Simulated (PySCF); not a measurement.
Input for PySCF:
```python
from pyscf import gto, scf, dft, solvent

mol = gto.M(
    atom='''
C    -1.224263   -0.028558    0.103023
Si    0.604235   -0.020371   -0.113935
H    -1.698612    0.410994    0.967765
H    -1.909038   -0.462422   -0.604276
H     1.320439   -0.806216    0.885938
H     1.173496    1.314189   -0.272477
''',
    basis='def2-svp',
    charge=0,
    spin=2,
    verbose=4,
)

mf = dft.UKS(mol)
mf.xc = 'pbe0'
mf = mf.ddCOSMO()
mf.with_solvent.eps = 1.8819
mf.kernel()
mf.analyze()
```

Q: What does this run give for the total energy, nuclear repulsion energy?

A: 
The total energy is -329.5865 Eh and the nuclear repulsion energy comes out as 49.3274 Eh.

The molecule is silene, H2C=SiH2, run as a triplet (`spin=2`) in a continuum for n-hexane. This is an excited state: silene's ground state is a closed-shell singlet.
